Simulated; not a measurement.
# Molecular dynamics of AlClF$_{2}$H$_{4}$Si

input.yaml

```yaml
crystal:
  periodic: [false, false, false]
  atoms:
    - { symbol: Al, position_ang: [-0.3897, -1.3706, -0.0772] }
    - { symbol: Cl, position_ang: [-1.7973, -0.2687, -1.9654] }
    - { symbol: F, position_ang: [0.7628, -2.3981, -0.6436] }
    - { symbol: F, position_ang: [-1.2525, -1.7862, 1.2606] }
    - { symbol: H, position_ang: [-0.5925, 0.2094, -0.7692] }
    - { symbol: Si, position_ang: [0.594, 1.1183, 0.363] }
    - { symbol: H, position_ang: [1.1334, 2.0848, -0.5943] }
    - { symbol: H, position_ang: [1.751, 0.5602, 1.0822] }
    - { symbol: H, position_ang: [-0.2092, 1.8509, 1.3439] }
magnetization:
  spin_polarized: true
basis:
  gaussian: { orbitals: STO-3G }
hamiltonian:
  xc: pbe0
  dispersion: d4
md:
  timestep: 0.5
  n_steps: 150
  ensemble: nve
  temperature: 100.0
  initial_velocities: maxwell_boltzmann
  seed: 936171
```

Run as:

```bash
$ dft run input.yaml --threads 1 --pin off --max-ram 2048MiB --backend cpu --events-out ev --progress --plain --runs-dir out
```

It starts from a rough guess of a transition structure, not a stationary point.

Output, in part (step lines, the closing report, with atoms numbered from 0):

```
md step     0: t =     0.00 fs  T =   100.0 K  F+E_penalty+E_count = -32096.99575148 eV  E_kin = 0.090482 eV  conserved = -32096.90526948 eV  (25 SCF iters)
md step     1: t =     0.50 fs  T =   129.6 K  F+E_penalty+E_count = -32097.02269126 eV  E_kin = 0.117269 eV  conserved = -32096.90542195 eV  (21 SCF iters)
md step     2: t =     1.00 fs  T =   164.6 K  F+E_penalty+E_count = -32097.05445615 eV  E_kin = 0.148913 eV  conserved = -32096.90554281 eV  (21 SCF iters)
md step     3: t =     1.50 fs  T =   202.9 K  F+E_penalty+E_count = -32097.08916863 eV  E_kin = 0.183562 eV  conserved = -32096.90560627 eV  (24 SCF iters)
md step     4: t =     2.00 fs  T =   243.5 K  F+E_penalty+E_count = -32097.12587793 eV  E_kin = 0.220280 eV  conserved = -32096.90559797 eV  (24 SCF iters)
md step     5: t =     2.50 fs  T =   286.5 K  F+E_penalty+E_count = -32097.16476331 eV  E_kin = 0.259237 eV  conserved = -32096.90552645 eV  (24 SCF iters)
md step     6: t =     3.00 fs  T =   333.3 K  F+E_penalty+E_count = -32097.20699403 eV  E_kin = 0.301568 eV  conserved = -32096.90542608 eV  (24 SCF iters)
md step     7: t =     3.50 fs  T =   385.5 K  F+E_penalty+E_count = -32097.25420528 eV  E_kin = 0.348850 eV  conserved = -32096.90535488 eV  (24 SCF iters)
[... lines left out ...]
Total energy: -32098.94403199 eV, -1179.6144357301 hartree
Atom 0 at    -0.776643    -1.867455    -0.317175 Å, force    -0.412606     2.783908    -1.710567 eV/Å
Atom 1 at    -1.869666    -0.591762    -1.890227 Å, force     1.277899    -1.896653     1.935939 eV/Å
Atom 2 at     0.782329    -2.180667    -0.769816 Å, force    -1.161298    -0.215113     0.466771 eV/Å
Atom 3 at    -1.321913    -1.512497     1.193132 Å, force     0.315811    -0.656496    -0.695918 eV/Å
Atom 4 at     1.658873     2.754835     0.067232 Å, force     0.396237     0.395702    -0.769606 eV/Å
Atom 5 at     1.020411     1.601628     0.579738 Å, force    -0.219813     0.712755     0.589565 eV/Å
Atom 6 at     1.083642     1.864851     1.981302 Å, force     0.078235    -0.528272     0.529401 eV/Å
Atom 7 at     1.662697     0.394519     0.173047 Å, force     0.142571    -0.384676    -0.024309 eV/Å
Atom 8 at    -0.360552     1.629004     0.232479 Å, force    -0.417037    -0.211155    -0.321276 eV/Å
Dipole moment:     0.276395    -0.715860     0.478529 e Å
```

The steps, from the saved trajectory:

```
time (fs)  T (K)  potential energy less start (eV)  conserved less start (meV/atom)
      0.0    100                             0.000                             0.00
      2.5    287                            -0.169                            -0.03
      5.0    580                            -0.435                            -0.08
      7.5    706                            -0.552                            -0.37
     10.0    580                            -0.432                             0.25
     12.5   1313                            -1.101                            -0.46
     15.0   1251                            -1.042                            -0.04
     17.5   1353                            -1.133                             0.10
     20.0   2008                            -1.731                            -0.60
     22.5   1647                            -1.396                             0.42
     25.0   2368                            -2.060                            -0.87
     27.5   2000                            -1.719                            -0.05
     30.0   1796                            -1.534                             0.04
     32.5   2126                            -1.840                            -0.70
     35.0   1458                            -1.224                             0.48
     37.5   1892                            -1.627                            -0.63
     40.0   1598                            -1.355                             0.07
     42.5   1854                            -1.587                             0.00
     45.0   2490                            -2.169                            -0.68
     47.5   2163                            -1.863                             0.39
     50.0   2751                            -2.405                            -0.76
     52.5   2185                            -1.887                             0.03
     55.0   2000                            -1.719                            -0.01
     57.5   2192                            -1.898                            -0.56
     60.0   1649                            -1.399                             0.36
     62.5   1894                            -1.630                            -0.65
     65.0   1255                            -1.044                             0.10
     67.5   1264                            -1.053                             0.00
     70.0   1769                            -1.515                            -0.55
     72.5   1541                            -1.301                             0.37
     75.0   2246                            -1.948                            -0.69
```

All steps were run. The conserved energy stayed within 0.87 meV per atom of its start (net change -0.69 meV per atom), so the integration is sound. The system heated up, since it started high on the potential surface and ran downhill. A run of 0.075 ps of so small a system gives no equilibrium averages. The orbitals stay closed-shell, which can raise the energy where a bond breaks towards radicals; this wasn't checked here. Limits of this set-up: minimal basis.

The step under study would form Al1–Si6, Cl2–H5 and break Al1–Cl2, H5–Si6. These pairs go: Al1–Si6 2.71 → 4.01 Å, Cl2–H5 1.76 → 5.24 Å, Al1–Cl2 2.60 → 2.30 Å, H5–Si6 1.88 → 1.41 Å. In the last frame they stand as before the step (other bonds may differ from the relaxed reactants and products). Also parted: Al1–H5 1.74 → 5.24 Å. It ends as AlClF2 + H4Si. Pairs count as bonded within 1.25 times the sum of covalent radii (0.12 Å more for H–H).

Last frame:

```xyz
9
Properties=species:S:1:pos:R:3
Al -0.777 -1.867 -0.317
Cl -1.870 -0.592 -1.890
F 0.782 -2.181 -0.770
F -1.322 -1.512 1.193
H 1.659 2.755 0.067
Si 1.020 1.602 0.580
H 1.084 1.865 1.981
H 1.663 0.395 0.173
H -0.361 1.629 0.233
```

Run time: 6.6 min on 1 CPU thread of a shared host.
